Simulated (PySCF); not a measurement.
Pa⁷³⁺: ionisation energy

Pa⁷³⁺ [Ar] → Pa⁷⁴⁺ [Ne] 3s2 3p5 [3p1/2^2 3p3/2^3, M_J = 3/2], as a difference of total energies. All numbers are calculated (PySCF 2.14, the two-component X2C-1e Hamiltonian, in an even-tempered Gaussian basis (17 s from 28 bohr⁻², ratio 2.4; 15 p from 36 bohr⁻², ratio 2.4; 4 d from 130 bohr⁻², ratio 2.6; 4 f from 190 bohr⁻², ratio 2.6)). Correlated levels: 1s2 frozen; the 50 highest virtual spinors dropped. "Screened" scales the spin-orbit matrix elements by Boettger's factors to mimic the two-electron term; Breit and QED terms are absent.

```tsv
method	ionisation energy (eV)
GHF (spin-free)	9734.4
GMP2 (spin-free)	9735.5
GHF (screened spin-orbit)	9471.6
GMP2 (screened spin-orbit)	9472.8
```

Breit and QED terms and the two-electron picture change are absent.

The spin-free rows lack the spin-orbit shift.

For comparison: 9460 ± 90 eV (theoretical estimate listed by NIST; NIST Atomic Spectra Database, ionization energies).
